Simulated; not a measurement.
Results of a calculation; reference values are marked as such.
Fm+, 99 electrons, occupied as [Rn] 5f12 7s1. Level of theory: Dirac Kohn-Sham, HCTH/407, spin-unpolarised, spherical densities, finite nucleus; open shells are shared between the two j in proportion to 2j + 1; Fermi nuclear charge, rms radius 5.89 fm (estimated from 0.836 A^(1/3) + 0.57 fm) (a radial shooting solver on a logarithmic mesh with Libxc functionals).

Normalised radial functions P(r) = r R(r) (large component), r in bohr:

r           6s1/2    6p3/2    5f7/2
0.001307   0.1031   0.0026   0.0000
0.001533   0.1116   0.0035   0.0000
0.001785   0.1196   0.0046   0.0000
0.002095   0.1277   0.0060   0.0000
0.002458   0.1352   0.0080   0.0000
0.002885   0.1416   0.0105   0.0000
0.003385   0.1463   0.0138   0.0000
0.003973   0.1487   0.0181   0.0000
0.004662   0.1478   0.0235   0.0000
0.005471   0.1427   0.0303   0.0000
0.00642    0.1325   0.0388   0.0000
0.007534   0.1159   0.0492   0.0001
0.008842   0.0922   0.0618   0.0001
0.01038    0.0607   0.0766   0.0002
0.01218    0.0214   0.0935   0.0004
0.01429   -0.0248   0.1118   0.0007
0.01677   -0.0757   0.1307   0.0013
0.01968   -0.1273   0.1482   0.0022
0.02291   -0.1715   0.1613   0.0038
0.02688   -0.2057   0.1680   0.0065
0.03155   -0.2183   0.1634   0.0109
0.03702   -0.2006   0.1430   0.0182
0.04344   -0.1467   0.1035   0.0296
0.05098   -0.0566   0.0440   0.0472
0.05983    0.0598  -0.0319   0.0734
0.07021    0.1810  -0.1143   0.1109
0.08239    0.2746  -0.1864   0.1619
0.09669    0.3044  -0.2265   0.2275
0.1135     0.2430  -0.2135   0.3059
0.1332     0.0878  -0.1361   0.3905
0.1563    -0.1256  -0.0023   0.4691
0.1834    -0.3246   0.1545   0.5232
0.2152    -0.4198   0.2800   0.5308
0.2525    -0.3453   0.3163   0.4709
0.294     -0.1151   0.2359   0.3400
0.345      0.2180   0.0405   0.1257
0.4048     0.5046  -0.2060  -0.1470
0.4751     0.6008  -0.4054  -0.4407
0.5575     0.4327  -0.4643  -0.7084
0.6542     0.0399  -0.3383  -0.9057
0.7678    -0.4408  -0.0550  -1.0058
0.901     -0.8450   0.2996  -1.0070
1.057     -1.0589   0.6227  -0.9289
1.241     -1.0573   0.8361  -0.8011
1.456     -0.8912   0.9071  -0.6525
1.709     -0.6481   0.8479  -0.5053
2.005     -0.4085   0.6994  -0.3730
2.353     -0.2222   0.5135  -0.2626
2.761     -0.1034   0.3366  -0.1765
3.24      -0.0406   0.1963  -0.1132
3.772     -0.0140   0.1043  -0.0705
4.427     -0.0037   0.0465  -0.0403
5.195     -0.0007   0.0177  -0.0215
6.097     -0.0001   0.0056  -0.0104
7.154     0.0000   0.0014  -0.0043
8.396     0.0000   0.0003  -0.0015
9.853     0.0000   0.0000  -0.0004
11.56     0.0000   0.0000  -0.0001

6s1/2: eigenvalue -66.766 eV, 5 radial nodes at r = 0.0131, 0.0553, 0.143, 0.311, 0.663 bohr, <r> = 1.25 bohr, 90 % of the charge inside 1.79 bohr. 6p3/2: eigenvalue -28.807 eV, 4 radial nodes at r = 0.0561, 0.157, 0.354, 0.788 bohr, <r> = 1.68 bohr, 90 % of the charge inside 2.45 bohr. 5f7/2: eigenvalue -11.418 eV, 1 radial node at r = 0.373 bohr, <r> = 1.13 bohr, 90 % of the charge inside 1.83 bohr.

Run time: the run behind this took 0.2 s of wall time on one thread (processor not recorded).
